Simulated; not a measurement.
Values are calculated unless marked as measured or tabulated.
Species: Ce45+. Configuration: [Ne] 3s2 3p1. Level of theory: Dirac Kohn-Sham, PBE, spin-unpolarised, spherical densities, point nucleus; open shells fill j = l - 1/2 first (a radial shooting solver on a logarithmic mesh with Libxc functionals).

Normalised radial functions P(r) = r R(r) (large component), r in bohr:

r	2p1/2	3d3/2
0.00165	0.0423	0.0001
0.001845	0.0488	0.0001
0.002048	0.0559	0.0002
0.00229	0.0648	0.0002
0.002562	0.0753	0.0003
0.002842	0.0867	0.0004
0.003179	0.1012	0.0005
0.003528	0.1170	0.0007
0.003946	0.1369	0.0009
0.004378	0.1587	0.0011
0.004897	0.1863	0.0015
0.005434	0.2164	0.0020
0.006078	0.2544	0.0027
0.006798	0.2992	0.0036
0.007543	0.3478	0.0047
0.008437	0.4089	0.0063
0.009362	0.4747	0.0083
0.01047	0.5568	0.0111
0.01162	0.6446	0.0145
0.013	0.7530	0.0193
0.01442	0.8675	0.0253
0.01613	1.0069	0.0337
0.01804	1.1636	0.0447
0.02002	1.3248	0.0581
0.02239	1.5148	0.0767
0.02484	1.7053	0.0988
0.02779	1.9228	0.1294
0.03083	2.1329	0.1654
0.03449	2.3623	0.2141
0.03827	2.5717	0.2706
0.0428	2.7843	0.3455
0.04788	2.9727	0.4374
0.05312	3.1152	0.5399
0.05942	3.2216	0.6704
0.06593	3.2662	0.8108
0.07375	3.2464	0.9826
0.08183	3.1593	1.1591
0.09153	2.9898	1.3631
0.1016	2.7659	1.5592
0.1136	2.4636	1.7673
0.1271	2.1149	1.9590
0.141	1.7694	2.1081
0.1577	1.3974	2.2216
0.175	1.0726	2.2693
0.1957	0.7641	2.2468
0.2172	0.5274	2.1517
0.2429	0.3307	1.9711
0.2695	0.1999	1.7410
0.3015	0.1069	1.4469
0.3372	0.0519	1.1335
0.3741	0.0241	0.8519
0.4185	0.0094	0.5836
0.4643	0.0035	0.3817
0.5194	0.0010	0.2212
0.5763	0.0003	0.1216
0.6446	0.0001	0.0572
0.7153	0.0000	0.0253
0.8	0.0000	0.0092

2p1/2: eigenvalue -8987.8 eV, 0 radial nodes, <r> = 0.0865 bohr, 90 % of the charge inside 0.142 bohr. 3d3/2 (empty): eigenvalue -3354.9 eV, 0 radial nodes, <r> = 0.211 bohr, 90 % of the charge inside 0.321 bohr.

Cost: the run behind this needed 0.08 s (wall time) on one thread (processor not recorded).
